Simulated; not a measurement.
The same hydrogenolysis along the group O, S, Se.

Gas-phase electronic energies from the program, PBE0-D4/def2-TZVP geometries. CBS: MP2 limit from def2 TZ/QZ plus the TZ coupled-cluster correction, frozen cores. This one scheme is used for every species. DFT in def2-TZVPP. For Se outer-core shells are correlated without core-valence functions, which leaves a few kJ/mol of doubt a bond. Scalar relativity is left out up to krypton. One conformer a species, not always the lowest.

```json
{"reaction": "`FCO[SiH3]` + H₂ → `CO[SiH3]` + H–F", "PBE-D4 (kcal/mol)": "-13.8", "ωB97M-V (kcal/mol)": "-14.3", "CCSD/CBS(def2) (kcal/mol)": "-17.6", "HF/CBS(def2) (kcal/mol)": "-15.7", "CCSD(T)/CBS(def2) (kcal/mol)": "-17.0"}
{"reaction": "`FCS[SiH3]` + H₂ → `CS[SiH3]` + H–F", "PBE-D4 (kcal/mol)": "-22.4", "ωB97M-V (kcal/mol)": "-23.6", "CCSD/CBS(def2) (kcal/mol)": "-27.0", "HF/CBS(def2) (kcal/mol)": "-26.0", "CCSD(T)/CBS(def2) (kcal/mol)": "-26.2"}
{"reaction": "`FC[Se][SiH3]` + H₂ → `C[Se][SiH3]` + H–F", "PBE-D4 (kcal/mol)": "-23.4", "ωB97M-V (kcal/mol)": "-24.9", "CCSD/CBS(def2) (kcal/mol)": "-28.3", "HF/CBS(def2) (kcal/mol)": "-27.6", "CCSD(T)/CBS(def2) (kcal/mol)": "-27.5"}
```

Largest T1 diagnostic: 0.012, for `FCS[SiH3]`.

Wall-clock times of runs on species here (2 to 9 atoms): PBE-D4/def2-TZVPP single point (8 runs), 0.1 to 5.5 s each; PBE0-D4/def2-TZVP vibrational analysis (7 runs), 0.15 s to 4 min each. They ran on 2 to 4 threads of various AMD EPYC and Arm Neoverse processors (where recorded). Some hosts were shared with other jobs. The program was a development build.
